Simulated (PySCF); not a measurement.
Calculation: TPSSh-D3(BJ)/def2-TZVP // BP86-D3(BJ)/def2-SVP (PySCF). All species are isolated molecules in the gas phase. One relaxed conformer stands for a flexible species; it need not be the lowest. 

Reference species: [Hf(OH)(OCH3)3] (neutral, multiplicity 1).

The HOMO comes out as -6.69 eV. The coordination number is 4. The mean distance from the central atom to its bonded neighbours is 1.946 Å.

Changed species: [Hf(OH)2(OCH3)2] (2 of 4 OH replaced by OCH3; the reference has 3 of 4 OH replaced by OCH3).

Predict the effect on the HOMO, coordination number and mean distance from the central atom to its bonded neighbours.

the HOMO decreases by 0.06 eV, to -6.75 eV; the coordination number stays essentially unchanged; the mean distance from the central atom to its bonded neighbours hardly moves.
